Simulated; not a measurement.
# Molecular dynamics of C2H8BNO

input.yaml

```yaml
crystal:
  periodic: [false, false, false]
  atoms:
    - { symbol: B, position_ang: [-0.5998, -0.0093, -0.6232] }
    - { symbol: O, position_ang: [0.2251, -1.0274, 0.5341] }
    - { symbol: C, position_ang: [1.3922, -0.5807, 1.1598] }
    - { symbol: "N", position_ang: [-0.4013, -0.8873, -1.6071] }
    - { symbol: H, position_ang: [0.224, -1.5622, -0.6315] }
    - { symbol: C, position_ang: [-1.2008, 1.3591, -0.1612] }
    - { symbol: H, position_ang: [2.0691, -0.082, 0.4558] }
    - { symbol: H, position_ang: [1.138, 0.1225, 1.9586] }
    - { symbol: H, position_ang: [1.907, -1.4391, 1.6001] }
    - { symbol: H, position_ang: [-0.6908, -1.0054, -2.5601] }
    - { symbol: H, position_ang: [-1.3984, 2.0112, -1.0086] }
    - { symbol: H, position_ang: [-0.5256, 1.8825, 0.5117] }
    - { symbol: H, position_ang: [-2.1387, 1.218, 0.3715] }
magnetization:
  spin_polarized: true
basis:
  gaussian: { orbitals: "6-31G" }
hamiltonian:
  xc: b3lyp
md:
  timestep: 0.5
  n_steps: 150
  ensemble: nve
  temperature: 300.0
  initial_velocities: maxwell_boltzmann
  seed: 179903
```

Launched with:

```bash
$ dft run input.yaml --threads 1 --pin off --max-ram 2048MiB --backend cpu --events-out ev --progress --plain --runs-dir out
```

It starts from a rough guess of a transition structure, not a stationary point.

Output, in part (warnings, one step line in 3):

```
md step     0: t =     0.00 fs  T =   300.0 K  F+E_penalty+E_count = -6416.13179906 eV  E_kin = 0.426558 eV  conserved = -6415.70524107 eV  (28 SCF iters)
md step     3: t =     1.50 fs  T =   315.9 K  F+E_penalty+E_count = -6416.15400342 eV  E_kin = 0.449135 eV  conserved = -6415.70486806 eV  (29 SCF iters)
md step     6: t =     3.00 fs  T =   351.2 K  F+E_penalty+E_count = -6416.20361617 eV  E_kin = 0.499395 eV  conserved = -6415.70422133 eV  (30 SCF iters)
md step     9: t =     4.50 fs  T =   464.9 K  F+E_penalty+E_count = -6416.36589181 eV  E_kin = 0.660985 eV  conserved = -6415.70490712 eV  (30 SCF iters)
md step    12: t =     6.00 fs  T =   605.7 K  F+E_penalty+E_count = -6416.56864474 eV  E_kin = 0.861187 eV  conserved = -6415.70745802 eV  (31 SCF iters)
md step    15: t =     7.50 fs  T =   712.4 K  F+E_penalty+E_count = -6416.71635347 eV  E_kin = 1.012882 eV  conserved = -6415.70347194 eV  (30 SCF iters)
md step    18: t =     9.00 fs  T =   944.2 K  F+E_penalty+E_count = -6417.05291919 eV  E_kin = 1.342553 eV  conserved = -6415.71036657 eV  (27 SCF iters)
md step    21: t =    10.50 fs  T =   938.4 K  F+E_penalty+E_count = -6417.04054087 eV  E_kin = 1.334212 eV  conserved = -6415.70632897 eV  (30 SCF iters)
md step    24: t =    12.00 fs  T =   917.5 K  F+E_penalty+E_count = -6417.00825540 eV  E_kin = 1.304523 eV  conserved = -6415.70373200 eV  (30 SCF iters)
md step    27: t =    13.50 fs  T =  1134.8 K  F+E_penalty+E_count = -6417.31876536 eV  E_kin = 1.613533 eV  conserved = -6415.70523260 eV  (30 SCF iters)
md step    30: t =    15.00 fs  T =  1434.3 K  F+E_penalty+E_count = -6417.75110754 eV  E_kin = 2.039427 eV  conserved = -6415.71168052 eV  (29 SCF iters)
md step    33: t =    16.50 fs  T =  1366.3 K  F+E_penalty+E_count = -6417.64925001 eV  E_kin = 1.942666 eV  conserved = -6415.70658425 eV  (28 SCF iters)
md step    36: t =    18.00 fs  T =  1366.5 K  F+E_penalty+E_count = -6417.65167441 eV  E_kin = 1.942964 eV  conserved = -6415.70871007 eV  (29 SCF iters)
md step    39: t =    19.50 fs  T =  1347.3 K  F+E_penalty+E_count = -6417.62557152 eV  E_kin = 1.915624 eV  conserved = -6415.70994773 eV  (29 SCF iters)
md step    42: t =    21.00 fs  T =  1084.8 K  F+E_penalty+E_count = -6417.24596052 eV  E_kin = 1.542504 eV  conserved = -6415.70345627 eV  (27 SCF iters)
md step    45: t =    22.50 fs  T =  1079.5 K  F+E_penalty+E_count = -6417.23868930 eV  E_kin = 1.534966 eV  conserved = -6415.70372361 eV  (27 SCF iters)
md step    48: t =    24.00 fs  T =  1318.5 K  F+E_penalty+E_count = -6417.58435573 eV  E_kin = 1.874717 eV  conserved = -6415.70963872 eV  (28 SCF iters)
md step    51: t =    25.50 fs  T =  1311.8 K  F+E_penalty+E_count = -6417.57527365 eV  E_kin = 1.865257 eV  conserved = -6415.71001694 eV  (27 SCF iters)
md step    54: t =    27.00 fs  T =  1183.0 K  F+E_penalty+E_count = -6417.38696986 eV  E_kin = 1.682112 eV  conserved = -6415.70485794 eV  (27 SCF iters)
md step    57: t =    28.50 fs  T =  1198.1 K  F+E_penalty+E_count = -6417.41373705 eV  E_kin = 1.703475 eV  conserved = -6415.71026219 eV  (27 SCF iters)
md step    60: t =    30.00 fs  T =   992.8 K  F+E_penalty+E_count = -6417.11572905 eV  E_kin = 1.411690 eV  conserved = -6415.70403944 eV  (27 SCF iters)
md step    63: t =    31.50 fs  T =   982.0 K  F+E_penalty+E_count = -6417.09958249 eV  E_kin = 1.396232 eV  conserved = -6415.70335068 eV  (29 SCF iters)
md step    66: t =    33.00 fs  T =  1245.8 K  F+E_penalty+E_count = -6417.47881817 eV  E_kin = 1.771385 eV  conserved = -6415.70743331 eV  (29 SCF iters)
md step    69: t =    34.50 fs  T =  1406.5 K  F+E_penalty+E_count = -6417.71165721 eV  E_kin = 1.999909 eV  conserved = -6415.71174843 eV  (31 SCF iters)
md step    72: t =    36.00 fs  T =  1304.8 K  F+E_penalty+E_count = -6417.55871861 eV  E_kin = 1.855302 eV  conserved = -6415.70341664 eV  (31 SCF iters)
md step    75: t =    37.50 fs  T =  1340.6 K  F+E_penalty+E_count = -6417.61852982 eV  E_kin = 1.906143 eV  conserved = -6415.71238709 eV  (31 SCF iters)
md step    78: t =    39.00 fs  T =  1033.9 K  F+E_penalty+E_count = -6417.17620698 eV  E_kin = 1.470027 eV  conserved = -6415.70618034 eV  (31 SCF iters)
md step    81: t =    40.50 fs  T =   719.0 K  F+E_penalty+E_count = -6416.72572854 eV  E_kin = 1.022358 eV  conserved = -6415.70337093 eV  (33 SCF iters)
md step    84: t =    42.00 fs  T =   677.4 K  F+E_penalty+E_count = -6416.66817058 eV  E_kin = 0.963204 eV  conserved = -6415.70496617 eV  (32 SCF iters)
md step    87: t =    43.50 fs  T =   743.1 K  F+E_penalty+E_count = -6416.76701235 eV  E_kin = 1.056585 eV  conserved = -6415.71042711 eV  (32 SCF iters)
md step    90: t =    45.00 fs  T =   625.4 K  F+E_penalty+E_count = -6416.59139455 eV  E_kin = 0.889265 eV  conserved = -6415.70212986 eV  (32 SCF iters)
md step    93: t =    46.50 fs  T =   792.1 K  F+E_penalty+E_count = -6416.83654593 eV  E_kin = 1.126252 eV  conserved = -6415.71029406 eV  (32 SCF iters)
md step    96: t =    48.00 fs  T =   832.2 K  F+E_penalty+E_count = -6416.89124347 eV  E_kin = 1.183211 eV  conserved = -6415.70803289 eV  (32 SCF iters)
md step    99: t =    49.50 fs  T =   719.7 K  F+E_penalty+E_count = -6416.72820687 eV  E_kin = 1.023306 eV  conserved = -6415.70490044 eV  (33 SCF iters)
md step   102: t =    51.00 fs  T =   749.4 K  F+E_penalty+E_count = -6416.76971235 eV  E_kin = 1.065603 eV  conserved = -6415.70410911 eV  (33 SCF iters)
md step   105: t =    52.50 fs  T =   968.9 K  F+E_penalty+E_count = -6417.08655237 eV  E_kin = 1.377600 eV  conserved = -6415.70895267 eV  (29 SCF iters)
md step   108: t =    54.00 fs  T =   989.7 K  F+E_penalty+E_count = -6417.11658059 eV  E_kin = 1.407160 eV  conserved = -6415.70942044 eV  (29 SCF iters)
md step   111: t =    55.50 fs  T =  1004.1 K  F+E_penalty+E_count = -6417.13177082 eV  E_kin = 1.427747 eV  conserved = -6415.70402403 eV  (28 SCF iters)
md step   114: t =    57.00 fs  T =  1258.8 K  F+E_penalty+E_count = -6417.50169415 eV  E_kin = 1.789861 eV  conserved = -6415.71183333 eV  (30 SCF iters)
md step   117: t =    58.50 fs  T =  1173.7 K  F+E_penalty+E_count = -6417.37443541 eV  E_kin = 1.668876 eV  conserved = -6415.70555935 eV  (30 SCF iters)
md step   120: t =    60.00 fs  T =  1154.5 K  F+E_penalty+E_count = -6417.34524691 eV  E_kin = 1.641487 eV  conserved = -6415.70375960 eV  (31 SCF iters)
md step   123: t =    61.50 fs  T =  1368.3 K  F+E_penalty+E_count = -6417.65334810 eV  E_kin = 1.945484 eV  conserved = -6415.70786442 eV  (29 SCF iters)
md step   126: t =    63.00 fs  T =  1446.9 K  F+E_penalty+E_count = -6417.76943933 eV  E_kin = 2.057358 eV  conserved = -6415.71208089 eV  (28 SCF iters)
md step   129: t =    64.50 fs  T =  1285.9 K  F+E_penalty+E_count = -6417.53080767 eV  E_kin = 1.828401 eV  conserved = -6415.70240642 eV  (28 SCF iters)
md step   132: t =    66.00 fs  T =  1380.3 K  F+E_penalty+E_count = -6417.67388166 eV  E_kin = 1.962523 eV  conserved = -6415.71135863 eV  (26 SCF iters)
md step   135: t =    67.50 fs  T =  1212.8 K  F+E_penalty+E_count = -6417.43078768 eV  E_kin = 1.724419 eV  conserved = -6415.70636862 eV  (26 SCF iters)
md step   138: t =    69.00 fs  T =  1054.1 K  F+E_penalty+E_count = -6417.20177797 eV  E_kin = 1.498771 eV  conserved = -6415.70300677 eV  (26 SCF iters)
md step   141: t =    70.50 fs  T =  1226.0 K  F+E_penalty+E_count = -6417.44728126 eV  E_kin = 1.743157 eV  conserved = -6415.70412380 eV  (28 SCF iters)
md step   142: t =    71.00 fs  T =  1351.5 K  F+E_penalty+E_count = -6417.62744848 eV  E_kin = 1.921592 eV  conserved = -6415.70585675 eV  (29 SCF iters)
Error: SIGTERM received: run cancelled behind 1108 evaluations of the mean field
```

The run was cut off at its time limit. The conserved energy stayed within 0.61 meV per atom of its start (net change -0.047 meV per atom), so the integration is sound. The kinetic energy rose, since the run started high on the potential surface and went downhill. The run was cut off by its time limit. A run of 0.071 ps of so small a system gives no equilibrium averages. Limits of this set-up: no polarisation functions.

The planned step would form O2–H5 and break B1–O2, N4–H5. These pairs go: O2–H5 1.28 → 2.73 Å, B1–O2 1.75 → 1.40 Å, N4–H5 1.34 → 1.10 Å. In the last frame they stand as before the step (other bonds may differ from the relaxed reactants and products). It ends as one piece, C2H8BNO. Pairs count as bonded within 1.25 times the sum of covalent radii (0.12 Å more for H–H).

Last frame:

```xyz
13
Properties=species:S:1:pos:R:3
B -0.366 -0.216 -0.369
O 0.441 -1.059 0.408
C 1.189 -0.398 1.358
N -0.669 -0.800 -1.725
H -0.618 -1.873 -1.974
C -1.026 1.247 -0.205
H 2.230 -0.733 1.263
H 1.019 0.668 1.162
H 0.871 -0.552 2.392
H -1.324 -0.497 -2.529
H -0.942 1.705 -1.206
H -0.463 1.923 0.497
H -2.069 1.162 0.170
```

Time of the run: 15 min on 1 thread of Intel(R) Xeon(R) Platinum 8259CL CPU @ 2.50GHz (Skylake/Cascade Lake) (shared host), peak memory 0.2 GiB.
